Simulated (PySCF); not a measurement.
NICS in isomers of C8H8O.

NICS = −σ at a ghost point: NICS(0) at the centroid of the ring atoms, NICS(1) 1 Å to either side along the normal of their mean plane, zz for the tensor component along that normal. Level: GIAO PBE0/pcSseg-1 (PySCF, non-relativistic, gas phase) on the GFN2-xTB geometries, one conformer each. Atom numbers follow the mapped SMILES.

Task: Order these rings by mean NICS(1)zz, lowest (most negative) first (ppm).
A. ring C2–C3–C4–C5–C6–C7–C8 in `[CH3:1][c:2]1[cH:3][cH:4][cH:5][cH:6][cH:7][c:8]1=[O:9]`
B. ring C3–C4–C5–C6–C7–C8 in `[CH2:1]=[CH:2][c:3]1[cH:4][cH:5][cH:6][cH:7][c:8]1[OH:9]`
C. ring C4–C5–C6–C7–C8–C9 in `[CH3:1][O:2][CH:3]1[c:4]2[cH:5][cH:6][cH:7][cH:8][c:9]21`

Result: C (-29.0), B (-24.6), A (-8.9).

| SMILES | ring | NICS(0) | NICS(1) | NICS(1)zz | HOMA | rms pucker (Å) | ring atoms with four or more neighbours |
| --- | --- | --- | --- | --- | --- | --- | --- |
| COC1c2ccccc21 | 6-membered carbocycle; formal bonds all aromatic | -8.5 | -11.9 | -29.0 | 0.91 | 0.01 | 0 |
| C=Cc1ccccc1O | 6-membered carbocycle; formal bonds all aromatic | -8.5 | -10.3 | -24.6 | 0.98 | 0.00 | 0 |
| Cc1cccccc1=O | 7-membered carbocycle; bonds drawn aromatic by RDKit's count | 0.2 | -4.1 | -8.9 | 0.39 | 0.00 | 0 |

NICS(0) ties some rings at the printed digit and otherwise keeps the order. The isotropic NICS(1) gives the same order. HOMA uses Krygowski's 1993 parameters. NICS(1) and NICS(1)zz are means over the two faces.

Run times: 3 timed runs behind this (PBE0/pcSseg-1 NMR shielding; inputs of 17 atoms) took 28 to 50 s of wall time each, on one thread (processor not recorded).
